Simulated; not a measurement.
Program: an electronic-structure code.

Input file:

```yaml
crystal:
  periodic: [false, false, false]
  atoms:
    - { symbol: H, position_ang: [-1.202402, 1.233031, -0.305794] }
    - { symbol: Si, position_ang: [-0.884636, 0.399853, -1.488937] }
    - { symbol: C, position_ang: [1.508727, -0.339336, 0.590134] }
    - { symbol: C, position_ang: [0.968837, -1.351981, -0.034833] }
    - { symbol: C, position_ang: [-0.235661, -1.303359, -0.952327] }
    - { symbol: O, position_ang: [1.993771, 0.540132, 1.140363] }
    - { symbol: H, position_ang: [0.482747, 1.437721, 2.629812] }
    - { symbol: O, position_ang: [-0.440967, 1.597065, 2.761008] }
    - { symbol: H, position_ang: [-2.107222, 0.200076, -2.301237] }
    - { symbol: H, position_ang: [0.132508, 1.107531, -2.305171] }
    - { symbol: H, position_ang: [1.443903, -2.301925, 0.184352] }
    - { symbol: H, position_ang: [-1.069669, -1.837226, -0.485732] }
    - { symbol: H, position_ang: [-0.003076, -1.854288, -1.868571] }
    - { symbol: H, position_ang: [-0.58696, 2.472604, 2.436932] }
basis:
  gaussian: { orbitals: def2-SVP }
hamiltonian:
  xc: hf
neb:
  order_check: false
  images: 2
  f_tol: 0.03
  max_iterations: 8
  climbing: false
  final_atoms:
    - { symbol: H, position: [-1.45433388, 2.49472883, 1.85623425] }
    - { symbol: Si, position: [-0.53394427, 0.04211397, -0.93026895] }
    - { symbol: C, position: [0.56466437, -0.48073743, 0.48901869] }
    - { symbol: C, position: [0.8919986, -1.61914464, -0.13490767] }
    - { symbol: C, position: [0.16127801, -1.6429619, -1.47616638] }
    - { symbol: O, position: [0.97162614, -0.04794251, 1.68126605] }
    - { symbol: H, position: [0.56815105, 0.79166425, 1.85965102] }
    - { symbol: O, position: [-0.56876643, 2.37504524, 1.54493745] }
    - { symbol: H, position: [-1.99629756, 0.13923251, -0.69030551] }
    - { symbol: H, position: [-0.14352497, 1.23748647, -1.72027061] }
    - { symbol: H, position: [1.55774269, -2.39445824, 0.23544716] }
    - { symbol: H, position: [-0.55332162, -2.46306764, -1.58473301] }
    - { symbol: H, position: [0.8210407, -1.64855462, -2.34777167] }
    - { symbol: H, position: [-0.28641283, 3.2164937, 1.21786817] }
  initial_path: idpp
```

Launched with:

```bash
$ dft run input.yaml --threads 2 --pin off --max-ram 3072MiB --backend cpu --events-out ev --progress --plain --runs-dir out
```

Task: What does the program answer?

Result: The input was rejected before any iteration.

```
Error: 14 input errors — fix all and re-run
  1. invalid value for `neb.final_atoms`: atom 0 takes position alone, and under basis.gaussian position_ang alone
  2. invalid value for `neb.final_atoms`: atom 1 takes position alone, and under basis.gaussian position_ang alone
  3. invalid value for `neb.final_atoms`: atom 2 takes position alone, and under basis.gaussian position_ang alone
  4. invalid value for `neb.final_atoms`: atom 3 takes position alone, and under basis.gaussian position_ang alone
  5. invalid value for `neb.final_atoms`: atom 4 takes position alone, and under basis.gaussian position_ang alone
  6. invalid value for `neb.final_atoms`: atom 5 takes position alone, and under basis.gaussian position_ang alone
  7. invalid value for `neb.final_atoms`: atom 6 takes position alone, and under basis.gaussian position_ang alone
[...]
 12. invalid value for `neb.final_atoms`: atom 11 takes position alone, and under basis.gaussian position_ang alone
 13. invalid value for `neb.final_atoms`: atom 12 takes position alone, and under basis.gaussian position_ang alone
 14. invalid value for `neb.final_atoms`: atom 13 takes position alone, and under basis.gaussian position_ang alone
```

The run behind this (14 atoms in its input) lasted 0.02 s of wall time on 2 threads of Arm Neoverse V1. The host was shared, and the program was a development build.
